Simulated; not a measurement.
Results of a calculation; reference values are marked as such.
Kinetic energies: the exact non-interacting value of the Kohn-Sham orbitals and orbital-free approximations, as 100 (|E| - |E exact|)/|E exact|, negative where the magnitude is too small. Species: Tc+ [Kr] 4d5 5s1; Ru3+ [Kr] 4d5; Ge4+ [Ar] 3d10; Sn4+ [Kr] 4d10; Mt4+ [Rn] 5f14 6d5. Code: a radial shooting solver on a logarithmic mesh with Libxc functionals. Model: non-relativistic Kohn-Sham, PBE, spin-polarised, spherical densities, point nucleus. Every spin shell is full or empty, so the densities are truly spherical. Functionals are evaluated on that one density, not self-consistently.

functional           Tc+     Ru3+     Ge4+     Sn4+     Mt4+
exact (hartree)  4204.27  4439.37  2071.59  6019.26  38379.8
Thomas-Fermi       -5.53    -5.49    -6.18    -5.29    -4.17
von Weizsacker    -56.29   -56.60   -51.61   -58.41   -68.11
TF + vW           +38.18   +37.91   +42.20   +36.30   +27.73
TF + vW/9          -0.67    -0.67    -0.81    -0.67    -0.62
TF + vW/5          +3.21    +3.19    +3.50    +3.03    +2.21
LC94               +0.08    +0.08    -0.05    +0.08    +0.04
APBEK              +0.15    +0.15    +0.03    +0.13    +0.06
revAPBEK           +0.34    +0.34    +0.27    +0.31    +0.17
Perdew 92          -0.66    -0.66    -0.79    -0.66    -0.61
Thakkar            -0.50    -0.51    -0.52    -0.56    -0.85
Pearson            -0.95    -0.95    -1.22    -0.91    -0.74
LKT               +20.37   +20.21   +22.89   +19.22   +14.18
PG1               +16.05   +15.92   +18.14   +15.11   +11.02
DePristo-Kress     -0.06    -0.06    -0.15    -0.09    -0.20
Ernzerhof          -0.36    -0.36    -0.42    -0.39    -0.44

Run times: 5 timed runs behind this took 0.16 to 0.35 s of wall time each (median 0.2 s), on one thread (processor not recorded).
